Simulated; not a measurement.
Program: an electronic-structure code.

Input file:

```yaml
crystal:
  periodic: [false, false, false]
  atoms:
    - { symbol: Ta, position_ang: [-0.051676, 0.068547, 0.310236] }
    - { symbol: Cl, position_ang: [2.136333, -0.904553, 0.429715] }
    - { symbol: Cl, position_ang: [-0.185495, -0.038118, 2.692912] }
    - { symbol: F, position_ang: [0.429581, 0.663302, -1.425314] }
    - { symbol: Cl, position_ang: [-1.816734, 1.619936, 0.296151] }
    - { symbol: O, position_ang: [-0.980699, -1.482739, -0.083796] }
    - { symbol: H, position_ang: [-1.369983, -2.368993, -0.109229] }
    - { symbol: O, position_ang: [1.226285, 1.917076, 0.871862] }
    - { symbol: H, position_ang: [1.092393, 2.102807, 1.82613] }
    - { symbol: H, position_ang: [2.163194, 1.630434, 0.795833] }
basis:
  gaussian: { orbitals: def2-SVP }
hamiltonian:
  xc: pbe
  dispersion: d4
neb:
  order_check: false
  images: 9
  f_tol: 0.03
  max_iterations: 8
  spring: 20.0
  final_atoms:
    - { symbol: Ta, position: [-0.63172756, 0.69739039, 0.4421244] }
    - { symbol: Cl, position: [2.63828392, -1.22921647, 0.08945849] }
    - { symbol: Cl, position: [-1.03156722, 0.77577981, 2.78185816] }
    - { symbol: F, position: [-0.08815772, 1.23123305, -1.29482917] }
    - { symbol: Cl, position: [-2.76328971, 1.54363466, 0.052512] }
    - { symbol: O, position: [-0.53468435, -1.15244636, 0.21394052] }
    - { symbol: H, position: [0.33897767, -1.61576348, 0.12458834] }
    - { symbol: O, position: [1.13547453, 1.38395594, 0.92735794] }
    - { symbol: H, position: [1.30060158, 1.5596267, 1.87567759] }
    - { symbol: H, position: [2.27928785, 0.01350477, 0.39181172] }
  initial_path: idpp
```

Launched with:

```bash
$ dft run input.yaml --threads 4 --pin off --max-ram 5120MiB --backend cpu --events-out ev --progress --plain --runs-dir out
```

Problem. Does this input run?

Solution. The input was rejected before any iteration.

```
Error: 10 input errors — fix all and re-run
  1. invalid value for `neb.final_atoms`: atom 0 takes position alone, and under basis.gaussian position_ang alone
  2. invalid value for `neb.final_atoms`: atom 1 takes position alone, and under basis.gaussian position_ang alone
  3. invalid value for `neb.final_atoms`: atom 2 takes position alone, and under basis.gaussian position_ang alone
  4. invalid value for `neb.final_atoms`: atom 3 takes position alone, and under basis.gaussian position_ang alone
  5. invalid value for `neb.final_atoms`: atom 4 takes position alone, and under basis.gaussian position_ang alone
  6. invalid value for `neb.final_atoms`: atom 5 takes position alone, and under basis.gaussian position_ang alone
  7. invalid value for `neb.final_atoms`: atom 6 takes position alone, and under basis.gaussian position_ang alone
  8. invalid value for `neb.final_atoms`: atom 7 takes position alone, and under basis.gaussian position_ang alone
  9. invalid value for `neb.final_atoms`: atom 8 takes position alone, and under basis.gaussian position_ang alone
 10. invalid value for `neb.final_atoms`: atom 9 takes position alone, and under basis.gaussian position_ang alone
```

Run time: the PBE-D4/def2-SVP path search behind this (10 atoms in its input) lasted 0.02 s of wall time on 4 threads of Arm Neoverse V2. The host was shared, so the time is rough. The program was a development build.
